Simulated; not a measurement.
The same ligand exchange along the group B, Al, Ga, In.

Calculated with an electronic-structure code (gas phase, PBE0-D4/def2-TZVP geometries, no zero-point term in ΔE). CCSD(T)/CBS adds triple-zeta CCSD(T) − MP2 to the extrapolated MP2 energy (def2 sets, frozen cores). This one scheme is used for every species. DFT in def2-TZVPP. B3LYP here is the variant with VWN-RPA as its local correlation; programs differ in this. Elements past krypton have def2 core potentials. For Ga, In outer-core shells are correlated without core-valence functions, which leaves a few kJ/mol of doubt a bond. Scalar relativity is left out up to krypton. Each species was taken in one conformer, which may not be the lowest.

| reaction | B3LYP-D4 (kJ/mol) | ωB97X-V (kJ/mol) |
| --- | --- | --- |
| `O=C=NB(Cl)Cl` + CH₃SH → `CSB(Cl)Cl` + `N=C=O` | 21 | 18 |
| `O=C=[N][Al]([Cl])[Cl]` + CH₃SH → `C[S][Al]([Cl])[Cl]` + `N=C=O` | 31 | 32 |
| `O=C=[N][Ga]([Cl])[Cl]` + CH₃SH → `C[S][Ga]([Cl])[Cl]` + `N=C=O` | -24 | -16 |
| `O=C=[N][In]([Cl])[Cl]` + CH₃SH → `C[S][In]([Cl])[Cl]` + `N=C=O` | -42 | -32 |

Task: Give the CCSD(T)/CBS values in the same order. (Estimate.)

Result: Computed: 14, 29, -20, -34 kJ/mol.

Largest T1 diagnostic: 0.018, for `N=C=O`.

Wall-clock times of runs on species here (4 to 8 atoms): PBE0-D4/def2-TZVPP single point (10 runs), 0.35 to 17 s each; CCSD(T)/def2-TZVPP single point (10 runs), 1.4 s to 3.8 min each. They ran on 2 to 4 threads of various AMD EPYC, Arm Neoverse and Intel Xeon processors (where recorded). Some hosts were shared, and the program was a development build.
